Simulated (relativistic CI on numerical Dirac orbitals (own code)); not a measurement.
# Cf³⁷⁺: q coefficients and field-shift factors

These numbers are calculated, not measured: Dirac-Coulomb-Breit CI, KLI orbitals optimised for each configuration, derivatives by finite differences, unscaled Slater integrals, QED left out (own radial code, finite nucleus).

CI space (outside the closed core [Kr] 4d10): 4f14 5s, 4f14 5p, 4f14 5d, 4f13 5s2, 4f14 5f, 4f12 5s 5p2, 4f13 5s 5p, 4f13 5p2. Levels of other configurations are missing.

With x = (α/α₀)² − 1 an excitation energy changes as ω = ω₀ + qx; K = 2q/ω₀ is the relative enhancement. Terms are leading LS components, so labels can repeat. The field-shift factor is F = δν/δ⟨r²⟩ for the transition from the lowest level.

Lowest level 4f14 5s 2S_1/2.

```tsv
Level	ω₀ (cm⁻¹)	q (cm⁻¹)	F (GHz/fm²)
4f14 5p 2P°_1/2	665441	176800	-6230
4f14 5p 2P°_3/2	1575040	1.519e+06	-7180
4f13 5s2 2F°_7/2	1816849	-2.067e+06	7450
4f13 5s2 2F°_5/2	1953183	-1.942e+06	7480
4f13 5s 5p 4D_7/2	2406626	-1.906e+06	1260
4f13 5s 5p 2G_7/2	2456059	-1.886e+06	1230
4f13 5s 5p 2G_9/2	2456340	-1.893e+06	1240
4f13 5s 5p 2D_5/2	2460996	-1.89e+06	1230
4f13 5s 5p 4G_5/2	2544996	-1.781e+06	1280
4f14 5d 2D_3/2	2584113	402800	-5140
4f13 5s 5p 2G_7/2	2594629	-1.767e+06	1250
4f13 5s 5p 2D_5/2	2596611	-1.757e+06	1240
4f13 5s 5p 4F_3/2	2606889	-587400	-764
```

At this charge energies of transitions that change n are usually good to better than 1 %, and those within a shell (Δn = 0) to a few per cent.

Task: Which transition from the lowest level has the largest |K|?

Result: 4f13 5s2 2F°_7/2 at 1816849 cm⁻¹, K = -2.28.
